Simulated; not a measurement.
Species: Ta3+. Configuration: [Xe] 4f14 5d2 (the NIST ground configuration). All-electron calculation, Dirac Kohn-Sham, PBEsol, spin-unpolarised, spherical densities, finite nucleus; open shells fill j = l - 1/2 first; Fermi nuclear charge, rms radius 5.3507 fm. Program: a radial shooting solver on a logarithmic mesh with Libxc functionals.

Normalised radial functions P(r) = r R(r) (large component), r in bohr:

r,4d5/2,5p1/2,5d5/2
0.0007926,0.0000,0.0045,0.0000
0.001057,0.0000,0.0061,0.0000
0.00141,0.0000,0.0083,0.0000
0.001896,0.0001,0.0117,0.0000
0.002528,0.0002,0.0164,0.0000
0.003372,0.0004,0.0234,0.0001
0.004498,0.0008,0.0336,0.0002
0.005999,0.0018,0.0485,0.0005
0.008001,0.0041,0.0699,0.0011
0.01076,0.0091,0.1005,0.0025
0.01435,0.0197,0.1398,0.0053
0.01914,0.0411,0.1864,0.0111
0.02552,0.0830,0.2322,0.0224
0.03404,0.1595,0.2591,0.0431
0.0454,0.2874,0.2374,0.0775
0.06056,0.4755,0.1348,0.1279
0.08142,0.7056,-0.0616,0.1887
0.1086,0.8724,-0.2772,0.2303
0.1448,0.8174,-0.3683,0.2086
0.1932,0.3842,-0.1874,0.0820
0.2577,-0.3962,0.2236,-0.1328
0.3436,-1.1862,0.5356,-0.3211
0.462,-1.5332,0.3674,-0.3217
0.6162,-1.2798,-0.2455,-0.0745
0.8219,-0.7424,-0.8560,0.3115
1.096,-0.2954,-1.0556,0.6510
1.462,-0.0759,-0.8184,0.7997
1.95,-0.0114,-0.4259,0.7221
2.622,-0.0008,-0.1383,0.4848
3.497,0.0000,-0.0270,0.2373
4.664,0.0000,-0.0026,0.0762
6.221,0.0000,-0.0001,0.0138

4d5/2: eigenvalue -244.81 eV, 1 radial node at r = 0.225 bohr, <r> = 0.528 bohr, 90 % of the charge inside 0.793 bohr. 5p1/2: eigenvalue -73.358 eV, 3 radial nodes at r = 0.0750, 0.222, 0.556 bohr, <r> = 1.21 bohr, 90 % of the charge inside 1.76 bohr. 5d5/2 (empty): eigenvalue -28.629 eV, 2 radial nodes at r = 0.217, 0.654 bohr, <r> = 1.86 bohr, 90 % of the charge inside 2.83 bohr.

Run time: the calculation behind this took 0.23 s on one thread (processor not recorded).
